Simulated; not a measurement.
The cluster BC₅, relaxed as a doublet with UKS PBE-D4/def2-SVP, starting from the GFN1-xTB geometry. Force threshold 0.02 eV/Å.

The charge 0 doublet is spin-contaminated (final ⟨S²⟩ up to 1.76, 0.75 for a pure state). The relaxation made no stability test and no search for a lower SCF solution. Another isomer (doublet) lies 1.02 eV lower at PBE0-D4/def2-TZVP; other spin states weren't run for this one.

Start:

Cartesian coordinates in Å:
```
B -0.533 2.403 -1.842
C -0.090 1.885 -0.622
C 0.228 -1.649 0.915
C -0.014 0.666 -0.194
C 0.303 -2.820 1.395
C 0.106 -0.486 0.347
```

Question: Estimate the energy that the relaxation releases and the steps that it takes.

Answer: 8.6 kcal/mol, in 8 steps; 7 s on 4 threads of Intel Xeon Platinum 8488C on a shared host. No frequencies were taken in this run, so the end may be a saddle point.

Question: Does the start keep its bonding and symmetry?

Answer: By distances, no bond broke or formed. The bond that changes most is C3–C5, from 1.27 to 1.31 Å (atoms count from 1). Point group Cs at the start, C∞v at the end, both within 0.05 Å.

Question: Predict the relaxed structure.

Answer: 
```xyz
6

B    -0.4052    2.8709   -1.6338
C    -0.2339    1.6709   -0.9463
C     0.2383   -1.6947    0.9623
C    -0.0763    0.5505   -0.3099
C     0.3966   -2.8309    1.6040
C     0.0805   -0.5666    0.3238
```
Bond lengths: 4 × C–C 1.29 to 1.31 Å; 1 × B–C 1.39 Å.
